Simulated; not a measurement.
Hs1.5+, 106.5 electrons, occupied as [Rn] 5f14 6d5.5 7s1 (fractional occupations, a model configuration). Method: scalar-relativistic Kohn-Sham, SCAN, spin-unpolarised, spherical densities, finite nucleus; meta-GGA in the generalised Kohn-Sham scheme; Fermi nuclear charge, rms radius 5.97 fm (estimated from 0.836 A^(1/3) + 0.57 fm); computed with a radial shooting solver on a logarithmic mesh with Libxc functionals.

Normalised radial functions P(r) = r R(r), r in bohr:

r	5d	6s
0.000542	0.0000	0.0918
0.000862	0.0000	0.1175
0.001371	0.0002	0.1451
0.00218	0.0005	0.1693
0.003496	0.0017	0.1788
0.00556	0.0057	0.1529
0.008842	0.0180	0.0671
0.01406	0.0543	-0.0853
0.02237	0.1488	-0.2355
0.03557	0.3435	-0.1971
0.05657	0.5858	0.1462
0.08998	0.5142	0.3398
0.1431	-0.2768	-0.2205
0.2276	-0.8560	-0.3543
0.362	0.3312	0.6239
0.5757	1.4856	-0.0478
0.9156	0.8088	-1.2023
1.456	0.1243	-0.6530
2.316	0.0045	-0.0924
3.683	0.0000	-0.0027
5.858	0.0000	0.0000

5d: eigenvalue -234.65 eV, 2 radial nodes at r = 0.126, 0.331 bohr, <r> = 0.635 bohr, 90 % of the charge inside 0.916 bohr. 6s: eigenvalue -117.33 eV, 5 radial nodes at r = 0.0111, 0.0479, 0.125, 0.271, 0.568 bohr, <r> = 1.03 bohr, 90 % of the charge inside 1.45 bohr.

Time and hardware: the run behind this took 0.2 s on one thread (processor not recorded).
